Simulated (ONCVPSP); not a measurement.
Varying the ONCV potential for polonium

Base potential:

ONCVPSP 4.0.1 input, shortened (lines: element, Z, core and valence counts, functional; n l f; lmax; l rc ep ncon nbas qcut; lloc lpopt rc5 dvloc0; l nproj debl; icmod fcfact rcfact), PBE, scalar-relativistic:

```
  Po 84.00   12    3        4      upf
    1    0    2.00
    2    0    2.00
    2    1    6.00
    3    0    2.00
    3    1    6.00
    3    2   10.00
    4    0    2.00
    4    1    6.00
    4    2   10.00
    4    3   14.00
    5    0    2.00
    5    1    6.00
    5    2   10.00
    6    0    2.00
    6    1    4.00
    2
    0    1.60    0.00    5    9    3.10
    1    2.45    0.00    4    8    2.80
    2    1.60    0.00    3    8    9.90
    2    5    1.60    0.00
    0    1    1.30
    1    3    2.50
    2    0    1.30
    2    0.55    1.15
```

All-electron outer shells of the reference configuration (PBE, scalar-relativistic, ld1.x):

```tsv
shell	level (eV)	outermost node (bohr)	outermost maximum (bohr)
5s	-171.91	0.43	0.76
5p	-106.19	0.47	0.83
5d	-33.23	0.50	0.99
6s	-16.91	0.96	1.79
6p	-5.62	1.11	2.30
```

Cutoffs, loose and tight: the cutoffs (Ha) at which the residual kinetic energy of the hardest occupied pseudo-wave falls to 1 and 0.1 mHa per electron. They do not see the model core or the augmentation charge, which bear on the density cutoff. Test errors are all-electron minus pseudo excitation energies from the reference, over the configurations 5d10 6s2 6p3; 5d10 6s2 6p2; 5d10 6s2 6p1; 5d9 6s2 6p5. A dash means not determined; rows that change the core or the reference have their own tests.

A true bound ghost makes a file unfit for plane-wave use even where its test errors are small: the radial tests pick states by their node count and pass the ghost by.

| change | outcome | cutoff, loose | cutoff, tight | bound ghosts | GHOST(+) flags above zero | largest test error (meV) |
| --- | --- | --- | --- | --- | --- | --- |
| base | generated | 82 Ha | 94 Ha | s | p | -143 |
| s: qcut 3.9 | generated | 83 Ha | 94 Ha | s | p | -142 |
| s: qcut 2.7; p: qcut 2.4; d: qcut 8.5 | generated | 80 Ha | 93 Ha | s | p | -129 |
| p: ncon 5, nbas 9 | generated | 82 Ha | 94 Ha | s | p | -175 |
| core correction Teter function, fcfact 5.75, rcfact 1.5 | generated | 82 Ha | 94 Ha | s | p | -157 |
| functional PBEsol | generated | 82 Ha | 94 Ha | s | p | -137 |
| d: nproj 1; local potential polynomial inside 1.15 bohr (lpopt 5, dvloc0 3 Ha) | generated | 82 Ha | 94 Ha | s | p | -131 |
| all radii but the core radius scaled by about 1.31 (s 2.10, p 3.22, d 2.10 bohr) | generated | 37 Ha | 49 Ha | s | p | -186 |
| non-relativistic | failed: optimize: ERROR ps0norm > uunorm, code will stop | – | – | – | – | – |
| s: qcut 3.4 | generated | 82 Ha | 94 Ha | s | p | -142 |

What comes out with this change to the base: p: rc 1.88?

outcome: generated; cutoff, loose: 82 Ha; cutoff, tight: 94 Ha; bound ghosts: s, p; GHOST(+) flags above zero: p; largest test error (meV): -195.

Time and hardware: 11 timed runs behind this (1 unconverged or failed) lasted 0.29 to 3.9 s of wall time each (median 3.6 s), on one thread (processor not recorded).
